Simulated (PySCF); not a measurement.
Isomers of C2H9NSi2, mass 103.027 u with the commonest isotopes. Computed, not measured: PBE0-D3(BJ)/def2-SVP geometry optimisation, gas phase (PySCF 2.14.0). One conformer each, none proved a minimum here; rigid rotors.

**Question.** Order these by rotational constant A, smallest first.
A. `[SiH3:1][CH2:2]/[CH:3]=[N:4]\[SiH3:5]` with Si1–C2–C3–N4 91°
B. `[CH2:1]1[CH2:2][SiH2:3][NH:4][SiH2:5]1` with Si5–C1–C2–Si3 -36°, C1–C2–Si3–N4 28°, C2–Si3–N4–Si5 -9°, Si3–N4–Si5–C1 -9°
C. `[CH2:1]=[N:2][SiH2:3][CH2:4][SiH3:5]` with C1–N2–Si3–C4 124°, N2–Si3–C4–Si5 40°

**Answer.** B (4716 MHz), C (5015 MHz), A (5840 MHz).

**Question.** Order these by radius of gyration √(Σ m r²/M), largest first.
A. `[CH2:1]=[N:2][SiH2:3][SiH2:4][CH3:5]` with C1–N2–Si3–Si4 -114°, N2–Si3–Si4–C5 -51°
B. `[CH2:1]=[N:2][SiH2:3][CH2:4][SiH3:5]` with C1–N2–Si3–C4 124°, N2–Si3–C4–Si5 40°
C. `[CH2:1]1[CH2:2][SiH2:3][NH:4][SiH2:5]1` with Si5–C1–C2–Si3 -36°, C1–C2–Si3–N4 28°, C2–Si3–N4–Si5 -9°, Si3–N4–Si5–C1 -9°
D. `[SiH3:1][CH2:2]/[CH:3]=[N:4]\[SiH3:5]` with Si1–C2–C3–N4 91°

**Answer.** D (1.995 Å), A (1.935 Å), B (1.909 Å), C (1.610 Å).

**Question.** Order these by rotational constant C, largest first.
A. `[CH2:1]=[N:2][SiH2:3][CH2:4][SiH3:5]` with C1–N2–Si3–C4 124°, N2–Si3–C4–Si5 40°
B. `[CH2:1]1[CH2:2][SiH2:3][NH:4][SiH2:5]1` with Si5–C1–C2–Si3 -36°, C1–C2–Si3–N4 28°, C2–Si3–N4–Si5 -9°, Si3–N4–Si5–C1 -9°
C. `[SiH3:1][CH2:2]/[CH:3]=[N:4]\[SiH3:5]` with Si1–C2–C3–N4 91°

**Answer.** B (1978 MHz), A (1404 MHz), C (1299 MHz).

```tsv
SMILES	point group	Ia (u·Å²)	Ib (u·Å²)	Ic (u·Å²)	κ	μa (D)	μb (D)	μc (D)
C=N[SiH2]C[SiH3]	C1	100.77	290.50	359.98	-0.81	1.13	0.68	1.20
C=N[SiH2][SiH2]C	C1	101.18	311.43	358.54	-0.88	0.45	0.23	0.60
C1C[SiH2]N[SiH2]1	C2	107.17	171.08	255.55	-0.29	0.00	0.06	0.00
C1N[SiH2]C[SiH2]1	C1	109.28	172.26	260.10	-0.26	0.07	0.66	0.20
[SiH3]C/C=N\[SiH3]	C1	86.53	344.95	388.97	-0.93	1.77	0.14	1.12
```

Time and hardware: 5 timed runs behind this (PBE0-D3(BJ)/def2-SVP geometry optimisation; inputs of 14 atoms) took 32 to 62 s of wall time each (median 49 s), on one thread of various Arm Neoverse and Intel Xeon processors (where recorded). Some hosts were shared with other jobs, which can slow a run.
